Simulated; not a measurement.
C10H11ClP2Pt⁻, that is trans-PtH(phosphinine)2Cl with one electron more. Charge -1, multiplicity 2. Geometry PBE-D4/def2-SVP, that of the neutral singlet; atoms count from 1.

```xyz
25

Pt    0.005    0.003   -0.019
H     0.435    0.303   -1.514
P     1.944   -1.128    0.265
C     2.457   -1.891    1.731
C     3.675   -2.573    1.825
C     4.585   -2.707    0.759
C     4.360   -2.163   -0.518
C     3.217   -1.434   -0.868
H     1.765   -1.805    2.585
H     3.935   -3.033    2.793
H     5.517   -3.265    0.934
H     5.130   -2.319   -1.292
H     3.102   -1.034   -1.888
Cl   -0.657   -0.458    2.284
P    -1.910    1.151   -0.387
C    -3.163    1.417    0.776
C    -4.319    2.141    0.468
C    -4.574    2.715   -0.792
C    -3.686    2.617   -1.877
C    -2.458    1.944   -1.825
H    -2.992    0.979    1.773
H    -5.075    2.269    1.261
H    -5.515    3.268   -0.935
H    -3.970    3.099   -2.828
H    -1.807    1.904   -2.712
```

In the def2 sets Pt takes a core potential; there is no spin–orbit coupling. The highest occupied level of the charge -1 doublet lies above zero (up to 0.21 eV). By energy differences its removal costs 1.10 eV (vertical, to the charge 0 singlet, at PBE0-D4/def2-SVP); self-interaction error and the lack of diffuse functions both raise the level.

**Question.** Estimate the Mulliken populations from the PBE0/def2-SVP orbitals of the program.

**Answer.** 
| atom | charge (e) | spin (α − β) | d electrons |
| --- | --- | --- | --- |
| Pt1 | -0.22 | 0.04 | 8.84 |
| H2 | -0.12 | 0.00 | – |
| P3 | 0.27 | 0.17 | – |
| C4 | -0.20 | 0.12 | – |
| C5 | 0.03 | -0.07 | – |
| C6 | -0.11 | 0.22 | – |
| C7 | 0.03 | -0.09 | – |
| C8 | -0.22 | 0.13 | – |
| H9 | 0.06 | -0.01 | – |
| H10 | 0.00 | 0.00 | – |
| H11 | -0.01 | -0.01 | – |
| H12 | 0.00 | 0.00 | – |
| H13 | 0.04 | -0.01 | – |
| Cl14 | -0.46 | 0.01 | – |
| P15 | 0.27 | 0.17 | – |
| C16 | -0.21 | 0.12 | – |
| C17 | 0.03 | -0.07 | – |
| C18 | -0.11 | 0.22 | – |
| C19 | 0.03 | -0.09 | – |
| C20 | -0.22 | 0.13 | – |
| H21 | 0.06 | -0.01 | – |
| H22 | 0.00 | 0.00 | – |
| H23 | -0.01 | -0.01 | – |
| H24 | 0.00 | 0.00 | – |
| H25 | 0.04 | -0.01 | – |
Mulliken values and Mayer orders depend strongly on the basis.

**Question.** Where does the spin sit?

**Answer.** Summed by element: Pt 0.04, H -0.05, P 0.35, C 0.64, Cl 0.01, of 1 unpaired in all. Largest on single atoms: C18 0.22, C6 0.22, P15 0.17.

**Question.** And the Mayer bond orders between bonded heavy atoms (over 0.3)?

**Answer.** Pt1–P3 0.83 (2.26 Å); Pt1–Cl14 0.59 (2.44 Å); Pt1–P15 0.83 (2.26 Å); P3–C4 1.23 (1.73 Å); P3–C8 1.22 (1.73 Å); C4–C5 1.50 (1.40 Å); C5–C6 1.34 (1.41 Å); C6–C7 1.36 (1.41 Å); C7–C8 1.48 (1.40 Å); P15–C16 1.23 (1.73 Å); P15–C20 1.22 (1.73 Å); C16–C17 1.50 (1.40 Å); C17–C18 1.34 (1.41 Å); C18–C19 1.36 (1.41 Å); C19–C20 1.48 (1.40 Å).
